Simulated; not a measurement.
Species: K4+. Configuration: [He] 2s2 2p5 3s2 3p4 (not the ground configuration). Method: scalar-relativistic Kohn-Sham, PBE, spin-polarised, spherical densities, finite nucleus; open shells are filled with parallel spins first; Fermi nuclear charge, rms radius 3.4349 fm; computed with a radial shooting solver on a logarithmic mesh with Libxc functionals.

Normalised radial functions P(r) = r R(r), r in bohr:

r,2p up,2p down
0.008437,0.0153,0.0153
0.01064,0.0237,0.0236
0.01342,0.0365,0.0364
0.01692,0.0559,0.0557
0.02134,0.0850,0.0846
0.02691,0.1278,0.1273
0.03421,0.1925,0.1917
0.04315,0.2814,0.2803
0.05441,0.4033,0.4016
0.06862,0.5639,0.5615
0.08654,0.7650,0.7616
0.1091,0.9997,0.9951
0.1376,1.2485,1.2426
0.1736,1.4756,1.4687
0.2189,1.6304,1.6240
0.2761,1.6592,1.6551
0.3482,1.5284,1.5280
0.4391,1.2478,1.2514
0.5537,0.8801,0.8863
0.6983,0.5207,0.5263
0.8806,0.2496,0.2529
1.111,0.0919,0.0935
1.401,0.0243,0.0249
1.766,0.0043,0.0044
2.228,0.0005,0.0005
2.809,0.0000,0.0000
3.543,0.0000,0.0000

2p up: eigenvalue -377.07 eV, 0 radial nodes, <r> = 0.340 bohr, 90 % of the charge inside 0.558 bohr. 2p down: eigenvalue -370.96 eV, 0 radial nodes, <r> = 0.341 bohr, 90 % of the charge inside 0.561 bohr.

The calculation behind this needed 0.13 s of wall time on one thread (processor not recorded).
